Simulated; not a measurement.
Reactions of CH₆AlFSi (`[CH3][AlH][SiH2]F`).

Program: an electronic-structure code. Geometries: PBE0-D4/def2-TZVP. ΔE: electronic, gas phase. CCSD(T)/CBS is the MP2 limit (def2-TZVPP, def2-QZVPP) plus CCSD(T) − MP2 in def2-TZVPP, frozen cores. This one scheme is used for every species. Functionals use def2-TZVPP. For Br, Ge, Na outer-core shells are correlated without core-valence functions, which leaves a few kJ/mol of doubt a bond. Scalar relativity is left out up to krypton. One conformer a species, not always the lowest. Close contacts that the SMILES don't draw, and that count in the energies: Br···Al 2.67 Å in `[CH3][AlH][SiH2]Br`.

```csv
reaction,r2SCAN-D4 (eV),CCSD/CBS(def2) (eV),MP2/CBS(def2) (eV),HF/CBS(def2) (eV),CCSD(T)/CBS(def2) (eV)
`[CH3][AlH][SiH2]F` + CH₃OH → `CO[SiH2][AlH][CH3]` + H–F,0.45,0.44,0.38,0.60,0.41
`[CH3][AlH][SiH2]F` + HBr → `[CH3][AlH][SiH2]Br` + H–F,0.14,0.20,0.05,0.55,0.14
`[CH3][AlH][SiH2]F` + `N=C(O)CS` → `[CH3][AlH][C](=N)O` + `F[SiH2]CS`,-0.26,-0.29,-0.37,-0.24,-0.30
`[CH3][AlH][SiH2]F` + `[SH][GeH3]` → `[CH3][AlH][S][GeH3]` + `F[SiH3]`,-1.43,-1.45,-1.61,-1.46,-1.47
`[CH3][AlH][SiH2]F` + `N=C=O` → `[CH3][AlH][N]=C=O` + `F[SiH3]`,-1.65,-1.73,-1.83,-1.96,-1.70
`[CH3][AlH][SiH2]F` + `C=O` → `[CH3][AlH][CH]=O` + `F[SiH3]`,0.14,0.10,0.04,0.06,0.10
`[CH3][AlH][SiH2]F` + `[Na][SH]` → `C[S][Na]` + `F[SiH2][AlH2]`,0.94,0.90,0.91,0.84,0.90
`[CH3][AlH][SiH2]F` + `CC(=O)O` → `CCC(=O)O` + `F[SiH2][AlH2]`,0.51,0.45,0.49,0.38,0.46
`[CH3][AlH][SiH2]F` + `N[SiH](O)O` → `O[SiH](O)N[SiH2]F` + `[CH3][AlH2]`,-0.88,-0.91,-1.00,-1.01,-0.91
`[CH3][AlH][SiH2]F` + H₂ → `[CH3][AlH][SiH3]` + H–F,1.03,0.97,1.03,1.04,0.97
```

Largest T1 diagnostic: 0.018, for `N=C=O`.

Wall-clock times of runs on species here (2 to 14 atoms): PBE0-D4/def2-TZVPP single point (26 runs), 0.05 to 14 s each on 2 to 4 threads, plus one NVIDIA H100 GPU for one of the runs; PBE0-D4/def2-TZVP vibrational analysis (21 runs), 0.15 s to 2.4 min each on 2 to 4 threads. They ran on various AMD EPYC, Arm Neoverse and Intel Xeon processors (where recorded). Some hosts and some GPUs were shared with other jobs. The program was a development build.
